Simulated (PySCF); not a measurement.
Molecule: cyclohexylamine (SMILES C1(N)CCCCC1).

Numbering as in the mapped SMILES `[NH2:1][CH:2]1[CH2:3][CH2:4][CH2:5][CH2:6][CH2:7]1`. Each H is labelled by its parent atom. Ha(C3), Ha(C4), Ha(C5), Ha(C6), Ha(C7) are cis to N1 on the ring; Hb(C3), Hb(C4), Hb(C5), Hb(C6), Hb(C7) are trans to N1 on the ring.

Geometry PBE0-D3(BJ)/def2-SVP throughout; GIAO in PySCF 2.14.0 with density-fitted response routines, gas phase, one conformer, non-relativistic; equivalent atoms averaged; basis pcSseg-1.

(1) How do the absolute shieldings σ depend on the functional? (a selection of nuclei; ppm; last column core-seconds on 1 thread of an x86-64 server CPU, shared host; the GGAs took longer than the global hybrids here, which isn't the general rule, and the cause wasn't traced)

(2) Which nucleus among those listed moves most, in ppm?

Answers

(1) 
```
functional                    kind     N1     C2  C3/C7  C4/C6  Hb(C3)/Hb(C7)  Ha(C4)/Ha(C6)  Hb(C5)  Ha(C5)  Ha(C3)/Ha(C7)  core-s
       PBE                     GGA  200.0  124.3  136.6  149.8          29.36          29.47   29.65   30.19          30.53      30
      OPBE                     GGA  206.0  133.7  145.5  156.7          29.48          29.57   29.75   30.22          30.54      39
       KT2                     GGA  201.1  127.9  140.4  153.1          29.33          29.41   29.61   30.17          30.51      30
     B3LYP           global hybrid  201.0  124.4  136.3  149.5          29.61          29.75   29.89   30.41          30.73      19
      PBE0           global hybrid  207.1  132.1  143.6  156.2          29.52          29.66   29.80   30.32          30.64      28
      WP04           global hybrid  193.8  117.6  131.8  142.8          29.96          30.09   30.21   30.62          30.87      21
     B97-2           global hybrid  205.9  131.5  143.2  155.3          29.64          29.77   29.91   30.41          30.72      23
 CAM-B3LYP  range-separated hybrid  207.1  129.3  140.9  154.2          29.59          29.76   29.87   30.38          30.70      31
   LC-wPBE  range-separated hybrid  216.4  139.7  150.9  163.2          29.68          29.86   29.96   30.44          30.72      34
```

(2) N1 (amine nitrogen): from 193.8 ppm with WP04 to 216.4 ppm with LC-wPBE. The smallest spread is 0.36 ppm, at Ha(C3)/Ha(C7). Proton shifts span only some 12 ppm, so a few tenths of a ppm matter as much there as several ppm in carbon.
